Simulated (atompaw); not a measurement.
Ac (Z = 89) PAW (atompaw): all-electron and pseudo phase curves

```
Element                 : actinium
Generator               : atompaw 4.2.0.5
Type                    : PAW
Functional              : PBE
Relativity              : scalar-relativistic
Frozen core             : [Xe] 4f14 5d10 6s2
Valence charge          : 9
Reference configuration : 5f0 6p6 6d1 7s1.5 7p0 (charge +0.5)
Partial waves           : 7s (bound): rc 3.00 bohr; 7s channel at 4.8 Ry: rc 3.00 bohr; 6p (bound): rc 3.00 bohr; 7p (bound, empty): rc 2.65 bohr; 6d (bound): rc 3.00 bohr; 6d channel at 0.6 Ry: rc 3.00 bohr; 5f (bound, empty): rc 3.00 bohr; 5f channel at 3.8 Ry: rc 3.00 bohr
Local potential         : vpsmatchnc scheme with l = 4 at 1 Ry, radius 2.40 bohr
Core correction         : smooth core density matched at 2.80 bohr
Augmentation charge     : sinc compensation charge, radius 2.55 bohr; PAW radius 3.00 bohr; waves and projectors: custom rrkj gramschmidtortho
```

The phase is arctan(r·u′/u) with u = r·R(r), unwrapped; energies in Ry, scanned from -4 to 5 Ry. A pole is an energy at which the radial function vanishes at the test radius. The pseudo phase is shifted by a multiple of π to meet the all-electron one at the reference energy, and phase errors are pseudo minus all-electron; the curves can meet again beyond the range given. Levels narrower than the energy grid can be missing from the lists of poles.

```json
{"channel": "s", "radius (bohr)": "3.01", "reference energy (Ry)": "-0.46", "poles, all-electron": "-3.08, 2.83", "poles, pseudo": "-3.93, 2.76", "unbroken range about the reference energy with phases within 0.05 rad": "above -2.6", "phase error 1 Ry above the reference energy (rad)": "-0.027"}
{"channel": "p", "radius (bohr)": "3.01", "reference energy (Ry)": "-0.23", "poles, all-electron": "-1.32, 4.62", "poles, pseudo": "-2.59, -1.32", "unbroken range about the reference energy with phases within 0.05 rad": "-2.5 to 1.2", "phase error 1 Ry above the reference energy (rad)": "+0.009"}
{"channel": "d", "radius (bohr)": "3.01", "reference energy (Ry)": "-0.35", "poles, all-electron": "0.94", "poles, pseudo": "0.94, 3.13", "unbroken range about the reference energy with phases within 0.05 rad": "below 2.4", "phase error 1 Ry above the reference energy (rad)": "-0.000"}
{"channel": "f", "radius (bohr)": "3.01", "reference energy (Ry)": "-0.19", "poles, all-electron": "0.05, 4.11", "poles, pseudo": "0.06, 4.11", "unbroken range about the reference energy with phases within 0.05 rad": "below 1.2", "phase error 1 Ry above the reference energy (rad)": "+0.019"}
```

Note: ghost states, extra bound levels that the all-electron valence spectrum of the same l lacks: s at -196.3 eV, s at -54.5 eV, p at -35.4 eV. A true bound ghost makes a file unfit for plane-wave use.

Phases in the f channel:

```tsv
E (Ry)	all-electron	pseudo
-4.00	1.407	1.408
-3.52	1.396	1.397
-3.04	1.383	1.385
-2.56	1.366	1.368
-2.08	1.343	1.346
-1.60	1.310	1.313
-1.12	1.250	1.255
-0.64	1.080	1.087
-0.16	-1.136	-1.136
0.32	-1.732	-1.724
0.80	-1.909	-1.890
1.28	-2.197	-2.145
1.76	-3.145	-2.988
2.24	-4.178	-4.135
2.72	-4.476	-4.467
3.20	-4.597	-4.596
3.68	-4.667	-4.667
4.16	-4.717	-4.717
4.64	-4.760	-4.758
```

The atompaw run behind this took 10 s of wall time on one thread (processor not recorded).
